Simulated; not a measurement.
Basis-set extrapolation for C$_{7}$H$_{10}$, SMILES `C=C1CCCC1=C` (PBE0-D4/def2-TZVP geometry, frozen core). Multiplicity 1, RHF reference.

|  | def2-TZVPP | def2-QZVPP |
| --- | --- | --- |
| HF | -270.959713 | -270.971511 |
| MP2 correlation | -1.149478 | -1.221093 |
| CCSD(T) correlation | -1.259158 | not run |

Energies in hartree. Use E(X) = E(∞) + A·exp(−7.88·√X) for Hartree–Fock and E(X) = E(∞) + B·X^(−2.97) for correlation, with X = 3 and 4, and add CCSD(T) minus MP2 of the smaller set to the MP2 limit.

What is the CCSD(T) energy at the basis-set limit?

HF limit: -270.971511 + (-0.011798) × 0.13774 = -270.97314. MP2 limit: -1.221093 + (-0.071615) × 0.74074 = -1.27414. Higher-order term: -1.259158 − (-1.149478) = -0.10968. Total: -272.35696 hartree, 86.7 kcal/mol below CCSD(T)/def2-TZVPP.

Wall-clock times of runs on this molecule (17 atoms): PBE0-D4/def2-TZVPP single point, 1.8 s; CCSD(T)/def2-TZVPP single point, 12 s. They ran on one NVIDIA H100 GPU, with 2 threads of AMD EPYC 7R13. The hosts and some GPUs were shared, and the program was a development build.
